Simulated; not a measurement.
Reactions of AlGeH7Si, SMILES `[AlH2][SiH2][GeH3]`.

Computed with an electronic-structure code on PBE0-D4/def2-TZVP structures; ΔE is electronic, products minus reactants. CCSD(T)/CBS adds triple-zeta CCSD(T) − MP2 to the extrapolated MP2 energy (def2 sets, frozen cores). This one scheme is used for every species. Elements past krypton have def2 core potentials. For Ge, Te outer-core shells are correlated without core-valence functions, which leaves a few kJ/mol of doubt a bond. Scalar relativity is left out up to krypton. One conformer a species, not always the lowest. Close contacts that the SMILES don't draw, and that count in the energies: S···Al 2.50 Å in `[AlH2][O]CS[SiH3]`.

Q: Order these by ΔE at CCSD(T)/CBS, lowest first. (Estimate.)
A. `[AlH2][SiH2][GeH3]` + `[GeH3][TeH]` → `[GeH3][Te][GeH3]` + `[AlH2][SiH3]`
B. `[AlH2][SiH2][GeH3]` + `OCS[SiH3]` → `[AlH2][O]CS[SiH3]` + `[SiH3][GeH3]`
C. `[AlH2][SiH2][GeH3]` + `C=C=C([SiH3])[SiH3]` → `C=C=[C]([AlH2])[SiH3]` + `[SiH3][SiH2][GeH3]`
D. `[AlH2][SiH2][GeH3]` + `NB(O)Cl` → `NB(Cl)[O][GeH3]` + `[AlH2][SiH3]`
E. `[AlH2][SiH2][GeH3]` + H₂S → `[AlH2][SH]` + `[SiH3][GeH3]`
F. `[AlH2][SiH2][GeH3]` + `[NH2][GeH2][F]` → `[F][GeH2][NH][GeH3]` + `[AlH2][SiH3]`
G. `[AlH2][SiH2][GeH3]` + `[NH2][AlH2]` → `[AlH2][NH][SiH2][GeH3]` + `[AlH3]`

A: B (-149.4 kJ/mol), E (-109.7 kJ/mol), A (-44.0 kJ/mol), G (-33.0 kJ/mol), C (-19.1 kJ/mol), D (+10.5 kJ/mol), F (+18.9 kJ/mol).

Largest T1 diagnostic: 0.013, for `C=C=C([SiH3])[SiH3]`.

Wall times of runs on species here (3 to 13 atoms): PBE0-D4/def2-TZVP relaxation (19 runs), 0.6 to 65 s each on 2 to 4 threads, plus one NVIDIA H100 GPU for one of the runs; PBE0-D4/def2-TZVP vibrational analysis (17 runs), 2.9 s to 3.4 min each on 2 to 4 threads, plus one NVIDIA H100 GPU for one of the runs. They ran on various AMD EPYC, Arm Neoverse and Intel Xeon processors (where recorded). Some hosts and some GPUs were shared, and the program was a development build.
